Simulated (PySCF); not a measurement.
Core-level binding energies of `CC(=O)[SiH2]Br`

Compound: C₂H₅BrOSi.
Bonds: C1–C2, C2–O3 (double), C2–Si4, Si4–Br5. Hydrogens: H6, H7, H8 on C1; H9, H10 on Si4.

Computed with delta-SCF UKS SCAN, pcX-2 on the ionised atom, pcseg-1 elsewhere, spin-free X2C in PySCF. These are vertical core ionisation energies against the vacuum level, from separate self-consistent calculations with and without the core hole.

List the computed XPS lines with their assignment.

| atom(s) | bonded to | level | binding energy (eV) | 2p1/2 (eV) | above the level's lowest (eV) | count |
| --- | --- | --- | --- | --- | --- | --- |
| C1 | C and 3 H | C 1s | 291.31 | – | 0.00 | 1 |
| C2 | O (double bond), C and Si | C 1s | 293.35 | – | +2.04 | 1 |
| O3 | C (double bond) | O 1s | 538.14 | – | 0.00 | 1 |
| Si4 | Br, C and 2 H | Si 2p3/2 | 107.81 | 108.43 | 0.00 | 1 |
| Si4 | Br, C and 2 H | Si 1s | 1847.59 | – | 0.00 | 1 |

Lowest listed C 1s: C1, bonded to C and 3 H. Highest, 2.04 eV above it: C2, bonded to O (double bond), C and Si. Summing the Pauling electronegativity differences to the bonded atoms, each weighted by its formal bond order, gives -1.05 for the lowest site and +1.13 for the highest.

Which photon wavelength matches the C 1s of C2 threshold?

λ = hc/E = 12398.42 eV Å / 293.35 eV = 42.265 Å.

Which effective nuclear charge Zeff reproduces each element's mean 1s value in the hydrogen-like formula E = 13.606 eV × Zeff²?

C (Z = 6): mean 292.3 eV, Zeff = 4.64, Z − Zeff = 1.36; O (Z = 8): mean 538.1 eV, Zeff = 6.29, Z − Zeff = 1.71; Si (Z = 14): mean 1847.6 eV, Zeff = 11.65, Z − Zeff = 2.35. Means run over the listed sites, weighted by atom count.

Spin contamination (⟨S²⟩ against 0.75 for a pure doublet) is marked for C 1s of C2 (0.86), which makes this value less certain. For 2p shells one spin-free hole was relaxed; a mean-field spin–orbit operator and the ground-state splitting of the three 2p orbitals were then diagonalised within the shell. The shell's mean is (2 × 2p3/2 + 2p1/2)/3, and the degeneracies 2j + 1 give areas of 2:1. 2p1/2 minus 2p3/2 (ligand field included): Si 0.63 eV. No level of bromine is listed. Geometry: PBE0-D3(BJ)/def2-SVP, one conformer, isolated molecule.

Conformer computed: `[CH3:1][C:2](=[O:3])[SiH2:4][Br:5]`: C1–C2–Si4–Br5 -1°.

Cost: the PySCF run behind this (10 atoms in its input) took 74 s on one thread of Intel Xeon at 2.5 GHz, with a peak memory of 0.52 GiB. The host was shared with other jobs.
